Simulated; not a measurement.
Isolated molecules relaxed with PBE0-D4/def2-TZVP; ΔE leaves out vibrations. CCSD(T)/CBS is the MP2 limit (def2-TZVPP, def2-QZVPP) plus CCSD(T) − MP2 in def2-TZVPP, frozen cores. This one scheme is used for every species. DFT in def2-TZVPP. B3LYP here is the variant with VWN-RPA as its local correlation; programs differ in this. One conformer a species, not always the lowest.

Reaction (substitution at a C–Si bond): `N[Si](O)(F)CF` + `NC=O` → `O=CNCF` + `N[SiH](O)F`

(1) Is it downhill or uphill in electronic energy at CCSD(T)/CBS, and by how much? (Estimate.)

(2) What do these levels give: PBE-D4, r2SCAN-D4, CAM-B3LYP-D4, BLYP, PBE0, B3LYP? (An estimate is asked.)

(3) What do rigid-rotor, harmonic-oscillator terms from PBE0-D4/def2-TZVP frequencies (298.15 K, 1 bar) make of the CCSD(T)/CBS value? (Best estimate.)

Largest T1 diagnostic among the species: 0.016.

## Answers

(1) Computed: Uphill: ΔE = +19.3 kJ/mol.

(2) The program gave: PBE-D4 21.9, r2SCAN-D4 22.0, CAM-B3LYP-D4 19.5, BLYP 19.8, PBE0 18.7, B3LYP 18.8 kJ/mol.

(3) Computed: ΔZPE = +2.0 kJ/mol, ΔH = +18.2 kJ/mol, ΔS = -12 J/(mol·K), ΔG = +22.0 kJ/mol.

Leaving LDA and LC-ωPBE aside and taking each functional with its dispersion term where it has one, the values, not all of them listed here, spread over 7.1 kJ/mol, from PBE-QIDH to BLYP-D4. LDA lies −4.6 kJ/mol from PBE without D4. In def2-TZVPP, CCSD(T) changes the Hartree–Fock value by +4.5 kJ/mol (the triples alone add −0.4 kJ/mol) and MP2 changes it by +4.2 kJ/mol. From BLYP to BHLYP (50 % exact exchange), in def2-TZVPP and without D4, ΔE moves by −3.2 kJ/mol.

Wall times of runs on species here (6 to 11 atoms): BLYP-D4/def2-TZVPP single point (4 runs), 0.3 to 2.5 s each on 2 to 4 threads; CAM-B3LYP-D4/def2-TZVPP single point (4 runs), 0.4 to 3.5 s each on 2 to 4 threads; CCSD(T)/def2-QZVPP single point, 13 s on one NVIDIA H100 GPU, with 2 threads; PBE0-D4/def2-TZVP vibrational analysis (4 runs), 7 s to 2 min each on 2 to 4 threads. They ran on various AMD EPYC and Intel Xeon processors. The hosts and some GPUs were shared with other jobs. The program was a development build.
